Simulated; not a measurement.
`F[Si](Cl)(Cl)S[SiH2]Cl` + `C=C[SiH](O)O` → `O[SiH](O)/C=C\[SiH2]Cl` + `F[Si](S)(Cl)Cl`  (formal exchange of groups at the Si–S bond)

Program: an electronic-structure code. Geometries: PBE0-D4/def2-TZVP. ΔE: electronic, gas phase. CCSD(T)/CBS adds triple-zeta CCSD(T) − MP2 to the extrapolated MP2 energy (def2 sets, frozen cores). This one scheme is used for every species. Functionals use def2-TZVPP. One conformer a species, not always the lowest.

```
          level  ΔE (kcal/mol)
         B2PLYP           14.5
         r2SCAN           15.0
CCSD/def2-TZVPP           14.0
  HF/def2-QZVPP           15.0
```

Question: What does CCSD(T)/CBS give? (Best estimate.)

Answer: The calculation gave: +15.1 kcal/mol. The listed levels differ from it by -0.6, -0.1, -1.1, -0.1 kcal/mol.

Largest T1 diagnostic among the species: 0.012.

The D4 term adds +0.7 kcal/mol with B3LYP and +0.4 kcal/mol with PBE0; it sums over pairs of atoms, weighted by their polarisabilities, and B3LYP, whose exchange is more repulsive, gets the larger term.

B3LYP here is the variant with VWN-RPA as its local correlation; programs differ in this.

CCSD(T)/CBS has its own doubt, a few kJ/mol and more with outer-core shells, so smaller differences from it don't rank the levels.

Wall-clock times of runs on species here (6 to 14 atoms): PBE0-D4/def2-TZVPP single point (4 runs), 2.5 to 9 s each on 2 to 4 threads, plus one NVIDIA H100 GPU for 2 of the runs; PBE0-D4/def2-TZVP vibrational analysis, 2.1 min on 4 threads. They ran on AMD EPYC 7R13 or Arm Neoverse V2 (where recorded). Some hosts and some GPUs were shared, so the times are rough. The program was a development build.
